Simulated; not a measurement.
All-electron atom: Pa4+ in [Rn] 5f1 (the NIST ground configuration). Method: scalar-relativistic Kohn-Sham, exchange-only PBE, spin-polarised, spherical densities, point nucleus; open shells are filled with parallel spins first (spin-orbit coupling, left out, can overturn this in heavy ions); computed with a radial shooting solver on a logarithmic mesh with Libxc functionals. Some entries of the table are withheld. Estimate them.

orbital  occ.  eigenvalue (eV)  <r^2> (bohr^2)  <r> (bohr)
1s down     1        -113093.0       0.0002694     0.01386
1s up       1        -113093.0       0.0002694     0.01386
2s up       1        -21086.76        0.004033     0.05821
2s down     1        -21086.76        0.004033     0.05821
2p up       3        -17578.01        0.003591     0.05413
2p down     3        -17578.01        0.003591     0.05413
3s up       1        -5330.823         0.02584      0.1502
3s down     1        -5330.732         0.02584      0.1502
3p up       3        -4354.614         0.02763      0.1543
3p down     3        -4354.520         0.02763      0.1543
3d up       5        -3496.351         0.02299      0.1403
3d down     5        -3496.279         0.02299      0.1403
4s up       1        -1375.372          0.1197      0.3258
4s down     1        -1375.310          0.1197      0.3258
4p up       3        -1056.516          0.1396      0.3506
4p down     3        -1056.465          0.1396      0.3506
4d up       5        -731.6946          0.1527      0.3643
4d down     5        -731.6393          0.1526      0.3642
4f up       7        -385.6342          0.1539      0.3622
4f down     7        -385.5448          0.1538      0.3622
5s up       1        -331.4071          0.5189      0.6815
5s down     1        -331.0736          0.5183      0.6811
5p up       3        -233.5615          0.6604      0.7673
5p down     3        -233.0999          0.6593      0.7667
5d up       5        -129.5346          0.9260      0.9034
5d down     5        -128.9221          0.9241      0.9024
6s up       1         -80.3574           2.431       1.478
6s down     1         -79.6429           2.440       1.480
6p up       3         -55.6398           3.506       1.772
6p down     3         -55.0661           3.530       1.778
5f up       1         -36.9176           2.311       1.393
5f down     0         -36.2290           2.337       1.399
6d up       0         -31.4093             (1)       2.425
6d down     0         -31.0775             (2)       2.439
7s up       0         -29.5732           10.80       3.127
7s down     0         -29.3654           10.87       3.137
7p up       0         -22.8554           15.20       3.705

Answer. 
(1) 6d up <r^2> (bohr^2): 6.600
(2) 6d down <r^2> (bohr^2): 6.675

The calculation behind this took 0.4 s on one thread (processor not recorded).
